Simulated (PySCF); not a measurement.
Species: C2H6GeSi.
Bonds: C1–C2 (triple), C2–Ge3, Ge3–Si4. Hydrogens: H5 on C1; H6, H7 on Ge3; H8, H9, H10 on Si4.

Method: PBE0-D3(BJ)/def2-SVP geometry optimisation, gas phase in PySCF; density fitting, grid level 1; the optimiser is geomeTRIC in internal coordinates, started from a GFN2-xTB structure with every atom displaced at random (about 0.01 Å).

Step 0: E = -66541.0706 eV
```
atom  x, y, z in Å  |  force x, y, z in eV/Å
C1      2.0580   -1.8224    0.6608   -2.142   3.548  -1.461
C2      1.4648   -0.8215    0.2469    0.613  -1.644   0.687
Ge3     0.4867    0.6939   -0.3902    1.696  -0.063   0.209
Si4    -1.7681    0.5006   -0.0675   -0.967  -0.038   0.561
H5      2.5437   -2.6551    1.0000    1.235  -2.024   0.834
H6      0.9641    0.8425   -1.8157   -0.153   0.010  -0.659
H7      1.1857    1.8582    0.3122   -0.203   0.300   0.248
H8     -2.2724   -0.7414   -0.6629   -0.092  -0.467  -0.227
H9     -2.1200    0.5035    1.3834    0.120  -0.021   0.050
H10    -2.4922    1.6208   -0.6882   -0.107   0.398  -0.242
```

Question: Estimate the geometry and energy of step 1. (The exact step hangs on the optimiser's Hessian estimate; all steps are aligned on step 0, rigid shifts and turns removed.)

Answer: E = -66541.2896 eV, largest force 0.531 eV/Å
```
atom  x, y, z in Å  |  force x, y, z in eV/Å
C1      1.9496   -1.8247    0.6765    0.280  -0.239   0.057
C2      1.4731   -0.7976    0.2325   -0.213   0.045   0.006
Ge3     0.5679    0.7510   -0.4218    0.529   0.027  -0.034
Si4    -1.7450    0.4669   -0.0521   -0.220   0.015   0.071
H5      2.4282   -2.7221    1.0474   -0.171   0.212  -0.064
H6      0.9485    0.9122   -1.9061   -0.110  -0.044  -0.014
H7      1.1624    1.9653    0.3179   -0.101   0.002   0.040
H8     -2.2052   -0.8125   -0.6571    0.004  -0.085  -0.045
H9     -2.0283    0.4484    1.4132    0.032  -0.008   0.024
H10    -2.5009    1.5921   -0.6716   -0.030   0.076  -0.039
```

The energy changes by -0.2190 eV. The first-order estimate −F·Δx gives -0.4300 eV and the mean of the old and new forces, exact on a quadratic surface, -0.2270 eV. The step makes an angle of 76° with the force vector and moves no atom by more than 0.142 Å.

What follows is the cost of the whole optimisation. Hardware: an Arm Neoverse V1 with one thread, no GPU, shared host. Cost: 29 s of wall time, 0.44 GiB resident at most.
